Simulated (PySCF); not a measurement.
Species: (EtZn-mu-OMe)2, C6H16O2Zn2 (singlet state).
Bonds: Zn1–C2, Zn1–O4, Zn1–O9, C2–C3, O4–C5, O4–Zn6, Zn6–C7, Zn6–O9, C7–C8, O9–C10. Hydrogens: H11, H12 on C2; H13, H14, H15 on C3; H16, H17, H18 on C5; H19, H20 on C7; H21, H22, H23 on C8; H24, H25, H26 on C10.

Computed by this run: PySCF 2.14.0, PBE0-D3(BJ)/def2-SVP geometry optimisation, gas phase; density fitting, grid level 1; the optimiser is geomeTRIC in internal coordinates, started from a GFN2-xTB structure with every atom displaced at random (about 0.03 Å).

At the end of the run (lengths in Å): C7–H20 1.104, Zn1–C2 1.963, Zn6–C7 1.964, Zn1–O9 1.950, C8–H21 1.103, C5–H17 1.106, Zn1–O4 1.949, Zn1–C2–C3 114.8°, Zn1–O4–Zn6 99.5°, C2–Zn1–O4 139.8°, Zn1–O4–C5 129.9°, O4–Zn1–C2–C3 -117°, C2–Zn1–O4–C5 -6°, C2–Zn1–O9–Zn6 -179°, H11–C2–Zn1–O4 7°, H19–C7–Zn6–O4 -155°.

Question: These geometries were met on the way; a selection of coordinates is given. Order them by energy above the end point, lowest first.
A. C7–H20 1.100, Zn1–C2 1.964, Zn6–C7 1.960, Zn1–O9 1.961, C8–H21 1.103, C5–H17 1.104, Zn1–O4 1.943, Zn1–C2–C3 112.4°, Zn1–O4–Zn6 100.1°, C2–Zn1–O4 143.1°, Zn1–O4–C5 134.1°, O4–Zn1–C2–C3 -98°, C2–Zn1–O4–C5 -22°, C2–Zn1–O9–Zn6 -155°, H11–C2–Zn1–O4 25°, H19–C7–Zn6–O4 -163°
B. C7–H20 1.108, Zn1–C2 1.961, Zn6–C7 1.958, Zn1–O9 1.949, C8–H21 1.103, C5–H17 1.109, Zn1–O4 1.934, Zn1–C2–C3 109.0°, Zn1–O4–Zn6 98.7°, C2–Zn1–O4 140.7°, Zn1–O4–C5 131.8°, O4–Zn1–C2–C3 -86°, C2–Zn1–O4–C5 -41°, C2–Zn1–O9–Zn6 -142°, H11–C2–Zn1–O4 36°, H19–C7–Zn6–O4 -172°
C. C7–H20 0.999, Zn1–C2 2.065, Zn6–C7 2.054, Zn1–O9 2.025, C8–H21 1.168, C5–H17 1.044, Zn1–O4 2.005, Zn1–C2–C3 109.1°, Zn1–O4–Zn6 94.6°, C2–Zn1–O4 135.0°, Zn1–O4–C5 125.6°, O4–Zn1–C2–C3 -75°, C2–Zn1–O4–C5 -54°, C2–Zn1–O9–Zn6 -136°, H11–C2–Zn1–O4 46°, H19–C7–Zn6–O4 179°
D. C7–H20 1.098, Zn1–C2 1.981, Zn6–C7 1.987, Zn1–O9 1.983, C8–H21 1.101, C5–H17 1.102, Zn1–O4 1.966, Zn1–C2–C3 108.4°, Zn1–O4–Zn6 95.8°, C2–Zn1–O4 136.3°, Zn1–O4–C5 126.5°, O4–Zn1–C2–C3 -76°, C2–Zn1–O4–C5 -52°, C2–Zn1–O9–Zn6 -136°, H11–C2–Zn1–O4 44°, H19–C7–Zn6–O4 -179°
E. C7–H20 1.102, Zn1–C2 1.964, Zn6–C7 1.966, Zn1–O9 1.963, C8–H21 1.102, C5–H17 1.105, Zn1–O4 1.946, Zn1–C2–C3 115.4°, Zn1–O4–Zn6 99.5°, C2–Zn1–O4 141.8°, Zn1–O4–C5 131.2°, O4–Zn1–C2–C3 -108°, C2–Zn1–O4–C5 -4°, C2–Zn1–O9–Zn6 -168°, H11–C2–Zn1–O4 15°, H19–C7–Zn6–O4 -155°

Answer: E (0.027 eV), A (0.076 eV), B (0.161 eV), D (0.321 eV), C (1.249 eV).

```
step  E above end (eV)  rms distance from the end, all atoms (Å)  largest force (eV/Å)  rms shift of all bonds from the end (Å)
   8             0.027                                     0.259                 0.153                                    0.003
   6             0.076                                     0.621                 0.415                                    0.005
   4             0.161                                     0.992                 0.347                                    0.006
   1             0.321                                     1.211                 0.627                                    0.010
   0             1.249                                     1.228                 4.721                                    0.049
```

Rows stand in the order of the answer.

Timing: the PBE0-D3(BJ)/def2-SVP geometry optimisation behind this (26 atoms in its input) took 7.2 min (wall time) on 2 threads of AMD EPYC 9R45, with a peak memory of 1.8 GiB. The host was shared, so the time is rough.
